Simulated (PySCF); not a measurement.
A PySCF script (with the pyscf-properties extension) for the NMR shieldings of `CC([B@H-]([N+]#CC)[AsH2])C`, C$_{5}$H$_{13}$AsBN, on a GFN2-xTB geometry:

```python
import basis_set_exchange as bse
import numpy as np
from pyscf import gto, dft
from pyscf.prop import nmr

atoms = """
C     3.290271   -1.398008   -0.084392
C     2.054409   -0.698244   -0.263658
N     1.090498   -0.068597   -0.382389
B    -0.097331    0.748132   -0.439433
As    0.517491    2.560859    0.449660
C    -1.285928    0.026804    0.436298
C    -2.492067    0.952797    0.588020
C    -1.734567   -1.291188   -0.198070
H     3.135792   -2.475205   -0.161505
H     3.996634   -1.084730   -0.853591
H     3.710147   -1.165324    0.895423
H    -0.377749    0.930727   -1.582895
H     1.121531    1.920928    1.684304
H     1.901580    2.562245   -0.169989
H    -0.912770   -0.202192    1.445328
H    -3.289731    0.468390    1.152016
H    -2.208939    1.867963    1.112105
H    -2.882509    1.227496   -0.390021
H    -0.898765   -1.983802   -0.289703
H    -2.510282   -1.770766    0.399962
H    -2.136638   -1.111342   -1.193240
"""
names = dict.fromkeys(["C", "N", "B", "As", "H"], "pcSseg-1")
basis = {el: gto.basis.parse(bse.get_basis(n, elements=[el], fmt="nwchem")) for el, n in names.items()}
mol = gto.M(atom=atoms, basis=basis, charge=0, verbose=0)
mf = dft.RKS(mol, xc="PBE0")
mf.grids.level = 2
mf.grids.alignment = dft.numint.BLKSIZE   # the property module wants whole blocks of grid points
mf.conv_tol = 1e-9
mf.kernel()

calc = nmr.RKS(mf)   # GIAO
C = mf.mo_coeff
Co = C[:, mf.mo_occ > 0]
resp = mf.gen_response(singlet=True, hermi=2)
def vind(x):   # induced exchange potential for any number of trial vectors
    d = np.einsum("pi,xij,qj->xpq", C, 2 * x.reshape(-1, C.shape[1], Co.shape[1]), Co, optimize=True)
    return np.einsum("xpq,pi,qj->xij", resp(d - d.transpose(0, 2, 1)), C, Co, optimize=True).ravel()
mo1, _ = nmr.rhf.solve_mo1(calc, with_cphf=vind)
sigma = calc.kernel(mo1)
for i, s in enumerate(sigma):   # ppm
    w = np.linalg.eigvalsh((s + s.T) / 2)
    print("%2d %-2s iso %8.1f  s11 %8.1f  s22 %8.1f  s33 %8.1f" % (i, mol.atom_pure_symbol(i), w.mean(), *w))
```

Question: Give the expected output.

Answer: 
```
 0 C  iso    183.3  s11    173.5  s22    176.5  s33    199.9
 1 C  iso     60.0  s11    -18.3  s22      0.8  s33    197.5
 2 N  iso     33.1  s11   -138.5  s22   -108.8  s33    346.6
 3 B  iso    129.8  s11    118.6  s22    130.7  s33    140.1
 4 As iso   1676.4  s11   1471.5  s22   1602.3  s33   1955.4
 5 C  iso    158.2  s11    146.3  s22    160.7  s33    167.6
 6 C  iso    161.1  s11    144.8  s22    155.8  s33    182.7
 7 C  iso    162.2  s11    146.9  s22    154.2  s33    185.6
 8 H  iso     29.2  s11     23.8  s22     27.1  s33     36.6
 9 H  iso     29.1  s11     24.1  s22     27.1  s33     36.2
10 H  iso     29.1  s11     24.0  s22     27.7  s33     35.7
11 H  iso     29.8  s11     28.3  s22     29.1  s33     32.1
12 H  iso     29.9  s11     24.4  s22     26.1  s33     39.1
13 H  iso     29.8  s11     24.0  s22     25.3  s33     40.2
14 H  iso     31.1  s11     28.1  s22     30.5  s33     34.6
15 H  iso     30.7  s11     26.4  s22     27.9  s33     37.9
16 H  iso     30.2  s11     23.6  s22     31.8  s33     35.0
17 H  iso     31.0  s11     27.5  s22     28.8  s33     36.6
18 H  iso     30.5  s11     25.2  s22     30.2  s33     36.1
19 H  iso     30.6  s11     26.2  s22     27.9  s33     37.7
20 H  iso     31.0  s11     27.6  s22     28.7  s33     36.6
```

These numbers come from an equivalent density-fitted implementation of the same equations, which agrees with the script to about 0.01 ppm for H and up to a few tenths of a ppm for heavy atoms, so last digits may differ.

Relativistic effects, spin–orbit coupling among them, are left out; they matter for As and for the light atoms bonded to it.

Size and cost of the density-fitted run: 225 basis functions, 96 s wall time on 1 thread of an Arm Neoverse N1, shared host; peak memory 1.1 GiB.
